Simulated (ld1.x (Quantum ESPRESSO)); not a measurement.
Scattering properties, TM semilocal potential for Cf

ld1.x (Quantum ESPRESSO) 7.5 input, shortened:

```
&input
   title='Cf', zed=98., rel=1, dft='PBESOL', iswitch=3,
   config='[Rn] 5f10 6d0 7s1 7p0'
 /
 &inputp
   pseudotype=1, tm=.true., lloc=1,
   nlcc=.true., rcore=0.85
 /
4
6S  1  0   2.00   0.00  2.15  2.15  0.0
6D  3  2   0.00   0.00  2.25  2.25  0.0
5F  4  3  10.00   0.00  1.00  1.00  0.0
6P  2  1   6.00   0.00  2.15  2.15  0.0
 &test
   configts(1)='5f10 6s2 6p6 6d0 7s1 7p0'
 /
```

Occupied shells without a wave of their own: 7s. They enter only through the test configuration that unscreens the potential, and ld1.x also counts them in the model core charge.

The phase is arctan(r·u′/u) with u = r·R(r), unwrapped; energies in Ry, scanned from -7 to 5 Ry. A pole is an energy at which the radial function vanishes at the test radius. The pseudo phase is shifted by a multiple of π to meet the all-electron one at the reference energy, and phase errors are pseudo minus all-electron; the curves can meet again beyond the range given. Levels narrower than the energy grid can be missing from the lists of poles.

For each channel, where are the poles, and over which energies does the pseudopotential scatter like the atom?

```json
{"channel": "s", "radius (bohr)": "2.45", "reference energy (Ry)": "-4.64", "poles, all-electron": "-4.46, 4.58", "poles, pseudo": "-4.46, 1.65", "unbroken range about the reference energy with phases within 0.05 rad": "below -2.2", "phase error 1 Ry above the reference energy (rad)": "-0.010"}
{"channel": "p", "radius (bohr)": "2.45", "reference energy (Ry)": "-2.27", "poles, all-electron": "-1.64", "poles, pseudo": "-1.65", "unbroken range about the reference energy with phases within 0.05 rad": "below 0.7", "phase error 1 Ry above the reference energy (rad)": "-0.004"}
{"channel": "d", "radius (bohr)": "2.45", "reference energy (Ry)": "-0.47", "poles, all-electron": "1.61", "poles, pseudo": "1.57", "unbroken range about the reference energy with phases within 0.05 rad": "below 4.0", "phase error 1 Ry above the reference energy (rad)": "-0.003"}
{"channel": "f", "radius (bohr)": "2.45", "reference energy (Ry)": "-0.79", "poles, all-electron": "-0.62", "poles, pseudo": "-0.61", "unbroken range about the reference energy with phases within 0.05 rad": "the whole range", "phase error 1 Ry above the reference energy (rad)": "+0.000"}
```

The potential misses its own reference levels by up to 2.2 eV, so it is not fit for use. ld1.x takes every shell without a wave as core, so the model core holds the 7s electrons as well and exchange and correlation see them twice. This cancels in the reference configuration, but the file is broken for other ones, and its errors say nothing about a proper core correction.

Phases in the d channel:

| E (Ry) | all-electron | pseudo |
| --- | --- | --- |
| -7.00 | 1.405 | 1.405 |
| -6.48 | 1.398 | 1.397 |
| -5.96 | 1.389 | 1.388 |
| -5.44 | 1.378 | 1.378 |
| -4.92 | 1.366 | 1.365 |
| -4.40 | 1.350 | 1.350 |
| -3.88 | 1.331 | 1.330 |
| -3.36 | 1.306 | 1.305 |
| -2.84 | 1.271 | 1.270 |
| -2.32 | 1.218 | 1.217 |
| -1.80 | 1.129 | 1.128 |
| -1.28 | 0.945 | 0.944 |
| -0.76 | 0.421 | 0.421 |
| -0.24 | -0.711 | -0.711 |
| 0.28 | -1.246 | -1.248 |
| 0.80 | -1.436 | -1.439 |
| 1.32 | -1.533 | -1.537 |
| 1.84 | -1.596 | -1.603 |
| 2.36 | -1.647 | -1.656 |
| 2.88 | -1.694 | -1.708 |
| 3.40 | -1.745 | -1.770 |
| 3.92 | -1.810 | -1.855 |
| 4.44 | -1.906 | -2.005 |
| 4.96 | -2.081 | -2.361 |

The calculation behind this needed 4.6 s of wall time on one thread (processor not recorded).
